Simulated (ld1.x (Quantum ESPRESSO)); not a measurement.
## Pm (Z = 61): ultrasoft pseudisation with revPBE, scalar-relativistic reference atom.

| Item | Value |
| --- | --- |
| Element | Pm (Z = 61) |
| Generator | ld1.x (Quantum ESPRESSO) 7.5 |
| Type | ultrasoft |
| Functional | revPBE |
| Relativity | scalar-relativistic |
| Frozen core | [Kr] 4d10 |
| Valence charge | 15 |
| Reference configuration | 4f4 5s2 5p6 5d0 6s0 6p0 (charge +3) |
| Partial waves | 5s (bound): rcut 1.75, rcutus 1.95 bohr; 6s (bound, empty): rcut 1.75, rcutus 1.95 bohr; 5p (bound): rcut 2.15, rcutus 2.55 bohr; 6p (bound, empty): rcut 2.15, rcutus 2.55 bohr; 5d (bound, empty): rcut 1.95, rcutus 2.65 bohr; 5d channel at -0.55 Ry: rcut 1.95, rcutus 2.65 bohr; 4f (bound): rcut 0.85, rcutus 1.05 bohr; 4f channel at 2.8 Ry: rcut 0.85, rcutus 1.05 bohr |
| Local potential | all-electron potential smoothed inside 1.45 bohr (lloc = -1) |
| Core correction | a·sin(br)/r model core inside 0.50 bohr |
| Augmentation charge | built from norm-conserving waves at rcut, not smoothed further |

Results:

- Configuration tests: test run stopped at test 1 of 7 (negative rho)
- Lowest eigenvalue of the overlap operator: -0.24 (p channel); it is negative, so in a basis up to 400 Ry S is not positive definite and the file is unfit for use

A Bessel basis up to 400 Ry misses an occupied level by 1.35 Ry, so cutoffs and ghosts were not judged. Its overlap operator is not positive definite in a basis up to 400 Ry (lowest eigenvalue p -0.24), so the file is unfit for use: the generalised eigenproblem breaks down once the basis is large enough, and its test numbers describe a broken file.

Generation and tests took about 2.2 s on one core of a shared server CPU.
